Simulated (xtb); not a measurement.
tert-butanol (C4H10O), SMILES CC(C)(C)O. All values are semi-empirical tight-binding results from xtb (GFN2-xTB unless named), good for trends rather than for accurate numbers. Geometry: GFN2-xTB. One conformer was computed; it need not be the lowest.

Optimised geometry:

```xyz
15

C     -0.0681    -1.3849    -0.6229
C     -0.0086     0.0022     0.0284
C     -0.5202     1.0636    -0.9531
C      1.4203     0.3248     0.4641
O     -0.7919     0.0175     1.2136
H      0.5811    -1.4235    -1.4932
H      0.2530    -2.1414     0.0891
H     -1.0847    -1.6162    -0.9386
H     -0.5145     2.0411    -0.4767
H      0.1115     1.0996    -1.8363
H     -1.5390     0.8369    -1.2650
H      2.0863     0.3373    -0.3936
H      1.7634    -0.4222     1.1744
H      1.4432     1.2956     0.9512
H     -1.7051    -0.1823     0.9810
```
Charge 0, spin multiplicity 1.

Computed properties:
The point group as xtb finds it comes out as Cs. The orbital gap comes out as 12.18 eV. The dipole moment is 1.83 D and the zero-point energy is 83.6 kcal/mol. The G − E(el) at 298.15 K (modified RRHO) is 65.2 kcal/mol and the static polarisability (D4 model) comes out as 56.1 bohr³. The solvation energy, GFN2-xTB/ALPB(water) comes out as -3.8 kcal/mol and the solvation energy, GFN2-xTB/ALPB(octanol) is -5.5 kcal/mol.

Task: Give the IR lines (harmonic; lines under 4 % of the strongest left out, lines within 3 cm⁻¹ merged). (An estimate is asked for; the answer gives what the named calculation found.)

Result: ν (cm⁻¹): 295 (vs), 333 (m), 450 (w), 459 (w), 944 (w), 958 (w), 1015 (w), 1136 (s), 1226 (vs), 1236 (s), 1327 (s), 1395 (m), 3017 (s), 3040 (m), 3050 (vs), 3054 (m) (against the strongest line: vs over 80 %, s over 45 %, m over 15 %, w over 4 %, vw less)

Computed atomic charges and the Wiberg bond orders between heavy atoms:
charges (e) C1 -0.12, C2 0.15, C3 -0.12, C4 -0.11, O5 -0.45, H6 0.04, H7 0.05, H8 0.03, H9 0.05, H10 0.04, H11 0.03, H12 0.04, H13 0.05, H14 0.05, H15 0.28. Bond orders C1–C2 0.99, C2–C3 0.99, C2–C4 1.00, C2–O5 0.97.
